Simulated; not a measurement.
Values are calculated unless marked as measured or tabulated.
All-electron atom: Nb in [Kr] 4d5 (not the ground configuration).

Level of theory: Dirac Kohn-Sham, BLYP, spin-unpolarised, spherical densities, finite nucleus; open shells are shared between the two j in proportion to 2j + 1; Fermi nuclear charge, rms radius 4.324 fm (a radial shooting solver on a logarithmic mesh with Libxc functionals).

Energy parts (hartree):
total: -3820.53499
kinetic: 3954.86921
electron-nucleus: -9228.26725
Hartree: 1572.33702
exchange-correlation: -119.47398

Orbitals (lengths in bohr, moments of r in powers of bohr; <r^-3> diverges for s and p1/2):
orbital,occ.,eigenvalue (hartree),<r^4>,<r^2>,<r^-3>
1s1/2,2,-690.9359,7.985e-06,0.001757,-
2s1/2,2,-96.56618,0.001491,0.02938,-
2p1/2,2,-88.62799,0.0009946,0.02223,-
2p3/2,4,-85.10583,0.001108,0.02361,2212
3s1/2,2,-16.04424,0.07891,0.2253,-
3p1/2,2,-13.05561,0.08270,0.2244,-
3p3/2,4,-12.48515,0.09059,0.2351,362.7
3d3/2,4,-7.20358,0.09869,0.2243,52.19
3d5/2,6,-7.09739,0.1017,0.2278,49.87
4s1/2,2,-2.07800,3.590,1.530,-
4p1/2,2,-1.25591,5.916,1.907,-
4p3/2,4,-1.17890,6.569,2.006,48.98
4d3/2,2,-0.07155,167.4,7.681,2.572
4d5/2,3,-0.06655,186.9,8.058,2.399

The highest occupied level is 4d5/2 at -1.811 eV. The density falls to 0.001 e/bohr^3 at r = 4.68 bohr. Summed over all electrons, <r^2> = 58.74 bohr^2, which gives a Langevin (diamagnetic) susceptibility term of -46.5 x 10^-6 cm^3/mol. The electron density at the nucleus is 8.251e+04 e/bohr^3.

Timing: the calculation behind this took 0.14 s of wall time on one thread (processor not recorded).
